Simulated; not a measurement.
Match the barriers

Saddle point of CH₈BNO, closed shell (CH₆BN ([BH2][NH][CH3]) + H₂O → CH₅N ([CH3][NH2]) + BH₃O ([BH2][OH]) (still joined by a long B–N bond); bonds formed: B1–O7, N2–H6; bonds broken: H6–O7; bonds weakened to dative contacts: B1–N2), PBE0-D4/def2-TZVP structure:

```
atom    x (Å)    y (Å)    z (Å)
  B1  -0.1120   1.1628  -0.1106
  N2   0.0129  -0.1919   0.6358
  C3  -0.6610  -1.3728   0.1234
  H4  -0.3576   2.1033   0.5958
  H5  -0.7122   1.0828  -1.1546
  H6   1.2634   0.1933   0.1227
  O7   1.4901   1.1709  -0.4194
  H8  -0.0878  -0.1197   1.6390
  H9  -0.4672  -1.4628  -0.9470
 H10  -0.2938  -2.2790   0.6124
 H11  -1.7469  -1.3238   0.2568
 H12   1.6722   1.0370  -1.3540
```

Basis: def2-TZVPP, with def2-QZVPP for the basis limit; cores frozen in the correlated methods. B3LYP uses VWN-RPA correlation. Extrapolation: Hartree–Fock as exp(−7.88 √X), correlation as X^−2.97. Four methods, as single points on the PBE0-D4 structures, gave these electronic barriers from the start structure: 0.534, 0.675, 0.795, 1.309 eV.

Q: The methods were, in alphabetical order, B3LYP-D4, HF, MP2, PBE-D4. Which gave which? (Judge from chemistry; the calculation decides.)

A: By the calculation: PBE-D4 0.534; MP2 0.675; B3LYP-D4 0.795; HF 1.309 eV. For comparison, CCSD(T) at an estimated basis limit (MP2 extrapolated from triple and quadruple zeta, plus CCSD(T) − MP2 in triple zeta) gives 0.791 eV.

The T1 diagnostic stays at or below 0.012.

The step is the kind of ligand exchange by which a precursor binds to a hydroxyl group, or is hydrolysed, in atomic layer deposition of oxides.

Labels in which every atom is bracketed show which atoms are joined, not bond orders.

For scale, one of the runs: CCSD(T)/def2-TZVPP, 236 basis functions, launched by `dft run in.yaml --threads 4 --pin off --events-out ev --progress --plain --max-ram 9574MiB`. Hardware: 4 CPU threads of an Intel Xeon, shared host. Wall time 110 s; peak host memory 4.6 GiB.
